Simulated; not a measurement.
He+, 1 electrons, occupied as 1s1 (the NIST ground configuration). All-electron calculation, non-relativistic Kohn-Sham, PW91, spin-unpolarised, spherical densities, point nucleus; without spin polarisation the odd electron is poorly described. Program: a radial shooting solver on a logarithmic mesh with Libxc functionals.

Radial electron density D(r) = 4 pi r^2 rho(r):

r (bohr)  D(r) (e/bohr)
0.03677         0.03593
0.0428          0.04751
0.04983         0.06258
0.05801         0.08204
0.06753          0.1070
0.07925          0.1405
0.09226          0.1806
0.1074           0.2301
0.125            0.2903
0.1456           0.3621
0.1695           0.4455
0.1973           0.5395
0.2315           0.6471
0.2695           0.7526
0.3138           0.8541
0.3653           0.9421
0.4252            1.006
0.495             1.034
0.5763            1.017
0.6763           0.9471
0.7873           0.8336
0.9166           0.6859
1.067            0.5222
1.242            0.3638
1.446            0.2292
1.684            0.1289
1.976           0.06125
2.3             0.02566
2.677          0.008758
3.117          0.002365

D(r) has 1 maximum, at r = 0.507 bohr.

Run time: the run behind this needed 0.04 s of wall time on one thread (processor not recorded).
